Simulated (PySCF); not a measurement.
Calculation: PBE-D3(BJ)/def2-TZVP in PySCF. All species are isolated molecules in the gas phase. One relaxed conformer stands for a flexible species; it need not be the lowest. Excitations are Tamm–Dancoff values on a coarser integration grid. The basis has no diffuse functions, so Rydberg states are missing or too high.

Reference species (SMILES): `[H]/N=C/NC=O` (N–C–N–C torsion 0°, C–N–C–O torsion 0°) (neutral, multiplicity 1).

| Quantity | Result |
|---|---|
| S1 oscillator strength | 0.000 |
| T1 excitation (TDA) | 3.60 eV |
| HOMO | -5.80 eV |
| S1–T1 gap (TDA) | 0.47 eV |

Changed species: `[H]/N=C/O/C=N/[H]` (N–C–O–C torsion -32°, C–O–C–N torsion -32°).

Task: Predict the effect on the S1 oscillator strength, T1 excitation (TDA), HOMO and S1–T1 gap (TDA).

Result: the S1 oscillator strength stays essentially unchanged; the T1 excitation (TDA) rises by 0.65 eV, to 4.25 eV; the HOMO falls by 0.40 eV, to -6.20 eV; the S1–T1 gap (TDA) rises by 0.18 eV, to 0.65 eV.
